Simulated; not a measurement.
Results of a calculation; reference values are marked as such.
All-electron atom: Ra3+ in [Hg] 6p5 (the NIST ground configuration). Level of theory: Dirac Kohn-Sham, LDA (Slater exchange, Perdew-Wang correlation), spin-unpolarised, spherical densities, point nucleus; open shells are shared between the two j in proportion to 2j + 1 (a radial shooting solver on a logarithmic mesh with Libxc functionals).

Unscreened Slater integrals over Kohn-Sham orbitals (cm^-1). Large and small components are both included. Empty in this configuration: 6d3/2.

integral          value
F0(6p3/2,6p3/2)   96029
F2(6p3/2,6p3/2)   52819
F0(6p3/2,6p1/2)  100880
G2(6p3/2,6p1/2)   53052
F0(6p3/2,6s1/2)  105350
G1(6p3/2,6s1/2)   63443
F0(6p3/2,5d5/2)  116960
F2(6p3/2,5d5/2)   38746
G1(6p3/2,5d5/2)   12016
G3(6p3/2,5d5/2)   11331
F0(6p3/2,6d3/2)   80135
F2(6p3/2,6d3/2)   40235
G1(6p3/2,6d3/2)   45633
G3(6p3/2,6d3/2)   28866
F0(6p1/2,6p1/2)  106950
F0(6p1/2,6s1/2)  112700
G1(6p1/2,6s1/2)   77123
F0(6p1/2,5d5/2)  128230
G3(6p1/2,5d5/2)   16962
F0(6p1/2,6d3/2)   82415
G1(6p1/2,6d3/2)   37369
F0(6s1/2,6s1/2)  119850
F0(6s1/2,5d5/2)  140490
G2(6s1/2,5d5/2)   27119
F0(6s1/2,6d3/2)   84424
G2(6s1/2,6d3/2)   22140
F0(5d5/2,5d5/2)  195890
F2(5d5/2,5d5/2)  103670
F4(5d5/2,5d5/2)   70247
F0(5d5/2,6d3/2)   89800
F2(5d5/2,6d3/2)   21347
G2(5d5/2,6d3/2)  5245.1
G4(5d5/2,6d3/2)  4497.7
F0(6d3/2,6d3/2)   71135
F2(6d3/2,6d3/2)   38806

The calculation behind this took 0.17 s of wall time on one thread (processor not recorded).
